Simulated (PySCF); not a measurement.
**Distorted geometries of [Lu(HCS2)]2+**

[Lu(HCS2)]2+ (singlet in the valence; each metal's 4f electrons, 14 of them, lie in its core potential, out of spins and levels). PySCF 2.14.0, RKS BP86, Lu lcecp-1-SVP with ECP60, S def2-SVP, C def2-SVP, H def2-SVP; non-relativistic Hamiltonian with scalar-relativistic core potentials where named; density fitting; no spin-orbit coupling. Relaxed geometry:

```xyz
5

Lu    0.0000    0.0000   -0.3889
S     1.5764    0.0000    1.5406
S    -1.5764    0.0000    1.5406
C     0.0000    0.0000    2.2461
H     0.0000    0.0000    3.3641
```

**Question.** Order these distorted geometries by energy above the relaxed one, lowest first.
A.
```xyz
5

Lu   -0.0884    0.0221   -0.4337
S     1.5710   -0.0247    1.5703
S    -1.5118   -0.0621    1.5501
C     0.0159    0.0608    2.2995
H     0.0133    0.0039    3.3164
```
B.
```xyz
5

Lu    0.0624    0.0280   -0.3912
S     1.5547   -0.0005    1.4967
S    -1.5613   -0.0014    1.5326
C    -0.0639   -0.0320    2.2869
H     0.0080    0.0059    3.3774
```
C.
```xyz
5

Lu   -0.0709   -0.0690   -0.5149
S     1.5788   -0.1394    1.5851
S    -1.6322   -0.0055    1.5233
C     0.0931    0.0223    2.2585
H     0.0314    0.1916    3.4504
```

**Answer.** B (0.11 eV), A (0.31 eV), C (0.44 eV).

**Question.** Which forces (eV/Å) act in the one that lies 0.11 eV up?

**Answer.** 
```
Lu  -0.37  0.00 -0.53
S   -0.05 -0.10  1.08
S   -0.88 -0.08  0.07
C    1.37  0.29 -1.42
H   -0.06 -0.10  0.80
```
Forces carry noise of the integration grid, about 0.01 to 0.03 eV/Å.

An lcecp potential fixes the number of 4f electrons, so in runs with it no electron can move into or out of that shell.

Timing: 4 timed runs behind this (inputs of 5 atoms) needed 3.9 to 24 s of wall time each, on 2 threads of Arm Neoverse V1. The hosts were shared with other jobs.
